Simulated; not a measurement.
Ideal-gas functions of `F[SiH2][SiH](Cl)Cl` at 600 K and 1 bar, from a frequency run at PBE0-D4/def2-TZVP.

Molar mass 149.1 g/mol, point group C1 (symmetry number 1), electronic degeneracy 1, moments of inertia 229.944, 398.814, 587.481 u Å². Harmonic wavenumbers (cm⁻¹, unscaled): 45, 72, 134, 174, 214, 408, 508, 540, 582, 721, 744, 782, 852, 901, 937, 2228, 2242, 2248.

Use S(trans) = R[1.5 ln M + 2.5 ln T − 1.1517]; rotational temperatures θ = 24.2544 K / I; S(rot) = R[ln(√π/σ · √(T³/θAθBθC)) + 1.5]; for each mode x = 1.438777 ν̃/T, S = R[x/(eˣ − 1) − ln(1 − e⁻ˣ)] and H = RT x/(eˣ − 1); 1 cm⁻¹ = 0.0119627 kJ/mol; R = 8.31446 J/(mol·K).

Q: By hand: the entropy, in J/(mol·K).

A: Translation 185.8. Rotation: θ = 0.1055, 0.0608, 0.0413 K, giving 131.3. Vibration, mode by mode: 26.83, 22.93, 17.79, 15.64, 13.95, 8.82, 7.17, 6.72, 6.19, 4.73, 4.52, 4.21, 3.68, 3.36, 3.14, 0.25, 0.25, 0.24, in all 150.4. Electronic 0.0. Sum 467.5 J/(mol·K).

Q: By hand: H − E and G − E in kJ/mol, counted from the electronic energy.

A: Zero-point energy ½ × 14332 × 0.0119627 = 85.7; thermal vibration 41.6; translation, rotation and pV give 4 RT = 20.0. H − E = 147.3 kJ/mol, and G − E = 147.3 − 600 × 467.5/1000 = -133.2 kJ/mol.

Vibration gives 32 % of the entropy, 67.5 J/(mol·K) of it from the modes under 150 cm⁻¹: soft modes count most, and the harmonic formula is weakest for them. The sum counts one conformer and one mirror image; others add a mixing term.

Wall-clock times of runs on this molecule (8 atoms): PBE0-D4/def2-TZVP relaxation, 28 s; PBE0-D4/def2-TZVP vibrational analysis, 92 s. They ran on 4 threads of Intel Xeon at 2.6 GHz. The hosts were shared with other jobs. The program was a development build.
